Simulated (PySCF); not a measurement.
Someone meant to run BHANDHLYP/6-31+G* run with PySCF on C2H7Al, charge +1, doublet, at a GFN2-xTB geometry (such geometries of metal compounds can be far from the true shape) (a state made from the parent by changing its charge; the spin is typed, not shown lowest).

PySCF was given this input:
```python
from pyscf import gto, scf, dft

mol = gto.Mole()
mol.atom = '''
    Al    0.215750   -0.058623   -0.174075
    C    -0.491612   -1.822315    0.463566
    H     0.095499   -2.581909   -0.080292
    H    -1.557255   -1.946942    0.232044
    H    -0.342761   -1.950567    1.543594
    C     0.062029    1.939041   -0.116963
    H     0.903838    2.310370   -0.726008
    H     0.147880    2.329896    0.905089
    H    -0.884248    2.283969   -0.553600
    H     1.409788   -0.383066   -1.137467
'''
mol.basis = '6-31+g*'
mol.charge = 1
mol.spin = 1
mol.verbose = 4
mol.build()

mf = dft.UKS(mol)
mf.xc = '0.5*HF + 0.5*B88 + LYP'
mf.kernel()
```

Output, abridged:

```
[INPUT]  6 C      0.062029000000   1.939041000000  -0.116963000000 AA    0.117217821781   3.664256434303  -0.221028036708 Bohr   0.0
[INPUT]  7 H      0.903838000000   2.310370000000  -0.726008000000 AA    1.708006280975   4.365966546411  -1.371956284243 Bohr   0.0
[INPUT]  8 H      0.147880000000   2.329896000000   0.905089000000 AA    0.279452699301   4.402865338720   1.710370328356 Bohr   0.0
[INPUT]  9 H     -0.884248000000   2.283969000000  -0.553600000000 AA   -1.670986546194   4.316075886997  -1.046152382559 Bohr   0.0
[INPUT] 10 H      1.409788000000  -0.383066000000  -1.137467000000 AA    2.664113213698  -0.723889827633  -2.149501105731 Bohr   0.0

nuclear repulsion = 94.1526221931912
number of shells = 40
number of NR pGTOs = 145
number of NR cGTOs = 72
basis = 6-31+g*
ecp = {}

******** <class 'pyscf.dft.uks.UKS'> ********
method = UKS
initial guess = minao
damping factor = 0
level_shift factor = 0
DIIS = <class 'pyscf.scf.diis.CDIIS'>
diis_start_cycle = 1
diis_space = 8
diis_damp = 0
SCF conv_tol = 1e-09
SCF conv_tol_grad = None
SCF max_cycles = 50
direct_scf = True
direct_scf_tol = 1e-13
number electrons alpha = 16  beta = 15
XC library pyscf.dft.libxc version 7.1.2
    S. Lehtola, C. Steigemann, M. J. T. Oliveira, and M. A. L. Marques,  SoftwareX 7, 1–5 (2018)
XC functionals = 0.5*HF + 0.5*B88 + LYP
Traceback (most recent call last):
  File "input.py", line 24, in <module>
  File "<string>", line 2, in kernel
  File "site-packages/pyscf/scf/hf.py", line 2089, in scf
  File "site-packages/pyscf/dft/uks.py", line 184, in dump_flags
  File "site-packages/pyscf/dft/rks.py", line 367, in dump_flags
  File "site-packages/pyscf/dft/libxc.py", line 301, in xc_reference
  File "site-packages/pyscf/dft/libxc.py", line 1435, in _get_xc
  File "site-packages/pyscf/dft/libxc.py", line 1426, in _get_system_xc
  File "site-packages/pyscf/dft/libxc.py", line 1279, in __init__
  File "site-packages/pyscf/dft/libxc.py", line 686, in parse_xc
  File "site-packages/pyscf/dft/libxc.py", line 637, in parse_token
KeyError: "LibXCFunctional: name 'LYP' not found."
```

**Question.** Diagnose this run.

**Answer.** The text has no comma between exchange and correlation. The program stops before any SCF cycle: `KeyError: "LibXCFunctional: name 'LYP' not found."`. Mend: '0.5*HF + 0.5*B88, LYP'.
```diff
 mf = dft.UKS(mol)
-mf.xc = '0.5*HF + 0.5*B88 + LYP'
+mf.xc = 'bhandhlyp'
 mf.kernel()
```
The mended run converges to -322.41074 Eh.
